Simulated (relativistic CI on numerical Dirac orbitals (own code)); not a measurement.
**Electric-dipole lines of Hs79+**

Calculated at this level of theory: Dirac-Coulomb-Breit CI, orbitals from a KLI potential per configuration, model QED (radiative potential, 1s self-energy scaled to tabulated hydrogen-like ionisation energies), unscaled Slater integrals (own radial code, finite nucleus).

Configuration list (outside the closed core [Ar]): 3d¹⁰4s, 3d¹⁰4p, 3d¹⁰4d, 3d¹⁰4f, 3d¹⁰5s, 3d¹⁰5p, 3d¹⁰5d, 3d¹⁰5f, 3d⁹4s², 3d¹⁰5g, 3d⁹4p², 3d⁸4s4p², 3d¹⁰6s, 3d⁹4p4d, 3d⁹4s4p, 3d¹⁰6p, 3d⁸4s4d², 3d⁹4p4f, 3d¹⁰6d, 3d¹⁰6f, 3d⁹4d², 3d⁸4s4f², 3d⁹4d4f, 3d⁹4s4d, 3d¹⁰7s, 3d⁹4f², 3d⁹4s4f, 3d¹⁰8s, 3d⁸4s²4p, 3d⁸4s²4d, 3d⁹4s5s, 3d⁸4s²4f, 3d⁹4s5p, 3d⁸4s4p4d, 3d⁹4s5d, 3d⁸4s4p4f. Levels of other configurations are missing.

```tsv
λ vac (Å)	Lower	Upper	A (s⁻¹)	log gf	S velocity/length
2.1349	3d¹⁰4p ²P°1/2 [2]	3d⁹4p4f ²P1/2 [226]	2.10e+15	0.46	0.96
2.1350	3d¹⁰4s ²S1/2 [1]	3d⁹4s4f ²P°3/2 [195]	1.82e+15	0.70	1.00
2.1350	3d¹⁰4s ²S1/2 [1]	3d⁹4s4f ²P°1/2 [194]	2.09e+15	0.46	1.00
2.1372	3d¹⁰4p ²P°1/2 [2]	3d⁹4p4f ²D3/2 [225]	2.12e+15	0.76	0.97
2.2672	3d¹⁰4p ²P°3/2 [3]	3d⁹4p4f ²S1/2 [340]	1.74e+15	0.43	0.96
2.2679	3d¹⁰4s ²S1/2 [1]	3d⁹4s4f ²P°1/2 [134]	1.70e+15	0.42	1.00
2.2690	3d¹⁰4s ²S1/2 [1]	3d⁹4s4f ²P°3/2 [133]	1.74e+15	0.73	1.00
2.2692	3d¹⁰4p ²P°3/2 [3]	3d⁹4p4f ²D5/2 [339]	1.74e+15	0.91	0.96
2.2697	3d¹⁰4p ²P°3/2 [3]	3d⁹4p4f ²P3/2 [338]	1.63e+15	0.70	0.96
2.2705	3d¹⁰4p ²P°1/2 [2]	3d⁹4p4f ²D3/2 [172]	1.77e+15	0.74	0.96
2.2709	3d¹⁰4p ²P°1/2 [2]	3d⁹4p4f ²P1/2 [171]	1.78e+15	0.44	0.96
5.0093	3d¹⁰4d ²D3/2 [4]	3d¹⁰5f ²F°5/2 [14]	9.99e+13	0.35	0.99
5.2679	3d¹⁰4d ²D5/2 [5]	3d¹⁰5f ²F°7/2 [15]	1.08e+14	0.56	0.99
5.7756	3d¹⁰4f ²F°5/2 [6]	3d¹⁰5g ²G7/2 [16]	1.83e+14	0.87	0.97
5.8713	3d¹⁰4f ²F°7/2 [7]	3d¹⁰5g ²G9/2 [17]	1.86e+14	0.98	0.97
9.8951	3d¹⁰5d ²D5/2 [12]	3d¹⁰6f ²F°7/2 [43]	2.69e+13	0.50	1.00
11.544	3d⁹4p² ²D5/2 [22]	3d⁹4p4d ²D°5/2 [85]	2.79e+13	0.52	1.02
11.599	3d⁹4p² ²D5/2 [22]	3d⁹4p4d ²F°7/2 [84]	2.71e+13	0.64	1.03
11.606	3d⁹4s4p ²F°5/2 [25]	3d⁹4s4d ²G7/2 [108]	2.76e+13	0.65	0.95
11.619	3d⁹4s4p ²F°7/2 [19]	3d⁹4s4d ²G9/2 [55]	2.76e+13	0.75	0.95
11.677	3d¹⁰4p ²P°1/2 [2]	3d¹⁰4d ²D3/2 [4]	1.99e+13	0.21	1.02
12.351	3d⁹4s² ²D5/2 [13]	3d⁹4s4p ²D°5/2 [39]	2.33e+13	0.50	1.01
12.391	3d⁹4s² ²D5/2 [13]	3d⁹4s4p ²P°3/2 [38]	2.37e+13	0.34	1.02
12.414	3d⁹4s² ²D5/2 [13]	3d⁹4s4p ²F°7/2 [37]	2.34e+13	0.64	0.99
12.509	3d⁹4s4d ²G9/2 [55]	3d⁹4p4d ²H°11/2 [209]	2.51e+13	0.85	1.02
12.525	3d¹⁰4s ²S1/2 [1]	3d¹⁰4p ²P°3/2 [3]	1.71e+13	0.21	0.99
24.348	3d¹⁰5p ²P°1/2 [9]	3d¹⁰5d ²D3/2 [11]	6.37e+12	0.36	1.01
26.156	3d¹⁰5s ²S1/2 [8]	3d¹⁰5p ²P°3/2 [10]	5.16e+12	0.33	1.01
29.668	3d¹⁰4p ²P°3/2 [3]	3d¹⁰4d ²D5/2 [5]	1.69e+12	0.13	1.03
60.671	3d¹⁰5p ²P°3/2 [10]	3d¹⁰5d ²D5/2 [12]	5.73e+11	0.28	1.01
```

Terms are leading LS components. Brackets give the number of a level in order of energy, since labels repeat. The list gives strong lines, with weight on those to low levels, among the lowest 400 of 4281 levels, so that lines to higher ones, which can be the strongest, are missing. Levels whose partners in the same complex of configurations lie outside the list can be far off, and so can their lines. Rates are taken at the computed energies, electric ones in the length gauge. A velocity-to-length ratio far from 1 marks an uncertain rate.

At this charge energies of transitions that change n are usually good to better than 1 %, and those within a shell (Δn = 0) to a few per cent.

LS names give the leading component of a level, which can be under half, so a name can repeat, a term be missing and a line seem to break the LS rules.

Run time: the run behind this needed 8 s (wall time) on one thread (processor not recorded).
